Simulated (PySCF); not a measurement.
C4H14Al2O2, charge +2, singlet, geometry from GFN2-xTB of the parent state (such geometries of metal compounds can be far from the true shape) (a state made from the parent by changing its charge); DF-PBE/3-21G run with PySCF.

Input for PySCF:
```python
from pyscf import gto, scf, dft

mol = gto.M(
    atom='''
Al    1.399460    0.030247   -0.000936
Al   -1.399460   -0.030247    0.000936
O    -0.025946    1.200463    0.000498
H    -0.046554    2.153906   -0.000095
C     2.326757    0.047898    1.761316
H     2.997098   -0.810218    1.853831
H     1.684533    0.039023    2.646163
H     2.969146    0.927402    1.850779
C     2.324298    0.052628   -1.764426
H     3.003968   -0.798302   -1.854772
H     2.956812    0.938903   -1.857811
H     1.681108    0.033721   -2.648413
O     0.025946   -1.200463   -0.000498
H     0.046554   -2.153906    0.000095
C    -2.324298   -0.052628    1.764426
H    -2.956812   -0.938903    1.857811
H    -3.003968    0.798302    1.854772
H    -1.681108   -0.033721    2.648413
C    -2.326757   -0.047898   -1.761316
H    -2.969146   -0.927402   -1.850779
H    -1.684533   -0.039023   -2.646163
H    -2.997098    0.810218   -1.853831
''',
    basis='3-21g',
    charge=2,
    spin=0,
    verbose=4,
)

mf = dft.RKS(mol)
mf.xc = 'pbe'
mf = mf.density_fit(auxbasis='def2-universal-jkfit')
mf.kernel()
```

It wrote (shortened):

```
PySCF version 2.14.0

[INPUT] verbose = 4
[INPUT] num. atoms = 22
[INPUT] num. electrons = 78
[INPUT] charge = 2
[INPUT] spin (= nelec alpha-beta = 2S) = 0
[INPUT] symmetry False subgroup None
[INPUT] Mole.unit = angstrom
[INPUT] Symbol           X                Y                Z      unit          X                Y                Z       unit  Magmom
[...]
nuclear repulsion = 555.827227143788
number of shells = 72
number of NR pGTOs = 186
number of NR cGTOs = 108
basis = 3-21g
ecp = {}

******** <class 'pyscf.df.df_jk.DFRKS'> ********
method = DFRKS
initial guess = minao
damping factor = 0
level_shift factor = 0
DIIS = <class 'pyscf.scf.diis.CDIIS'>
diis_start_cycle = 1
diis_space = 8
diis_damp = 0
SCF conv_tol = 1e-09
SCF conv_tol_grad = None
SCF max_cycles = 50
direct_scf = False
XC library pyscf.dft.libxc version 7.1.2
    S. Lehtola, C. Steigemann, M. J. T. Oliveira, and M. A. L. Marques,  SoftwareX 7, 1–5 (2018)
XC functionals = pbe
    J. P. Perdew, K. Burke, and M. Ernzerhof,  Phys. Rev. Lett. 77, 3865 (1996)
    J. P. Perdew, K. Burke, and M. Ernzerhof,  Phys. Rev. Lett. 78, 1396 (1997)
    J. P. Perdew, K. Burke, and M. Ernzerhof,  Phys. Rev. Lett. 77, 3865 (1996)
    J. P. Perdew, K. Burke, and M. Ernzerhof,  Phys. Rev. Lett. 78, 1396 (1997)
radial grids:
    Treutler-Ahlrichs [JCP 102, 346 (1995); DOI:10.1063/1.469408] (M4) radial grids

becke partition: Becke, JCP 88, 2547 (1988); DOI:10.1063/1.454033
pruning grids: <function nwchem_prune>
grids dens level: 3
symmetrized grids: False
atomic radii adjust function: <function treutler_atomic_radii_adjust>
small_rho_cutoff = 0
Set gradient conv threshold to 3.16228e-05
Initial guess from minao.
tot grids = 260312
init E= -790.96742104314
[...]
cycle= 1 E= -790.415039029901  delta_E= 0.552  |g|= 0.943  |ddm|= 3.87
[...]
cycle= 2 E= -789.133086700131  delta_E= 1.28  |g|= 2.26  |ddm|= 2.79
[...]
cycle= 3 E= -790.449298934499  delta_E= -1.32  |g|= 0.696  |ddm|= 2.62
[...]
cycle= 4 E= -790.578344957812  delta_E= -0.129  |g|= 0.191  |ddm|= 0.613
[...]
cycle= 5 E= -790.587551044731  delta_E= -0.00921  |g|= 0.0792  |ddm|= 0.344
[...]
cycle= 6 E= -790.589612759816  delta_E= -0.00206  |g|= 0.00813  |ddm|= 0.105
[...]
cycle= 7 E= -790.589635331855  delta_E= -2.26e-05  |g|= 0.00177  |ddm|= 0.0125
[...]
cycle= 8 E= -790.589636163517  delta_E= -8.32e-07  |g|= 0.000505  |ddm|= 0.00213
[...]
cycle= 9 E= -790.589636050212  delta_E= 1.13e-07  |g|= 0.000664  |ddm|= 0.00156
[...]
cycle= 10 E= -790.589635520827  delta_E= 5.29e-07  |g|= 0.00119  |ddm|= 0.00248
[...]
cycle= 11 E= -790.589636285081  delta_E= -7.64e-07  |g|= 1.97e-05  |ddm|= 0.00169
[...]
cycle= 12 E= -790.589636285192  delta_E= -1.11e-10  |g|= 2.52e-06  |ddm|= 2.35e-05
[...]
Extra cycle  E= -790.589636285185  delta_E= 7.28e-12  |g|= 4.4e-06  |ddm|= 9.3e-06
converged SCF energy = -790.589636285185
```
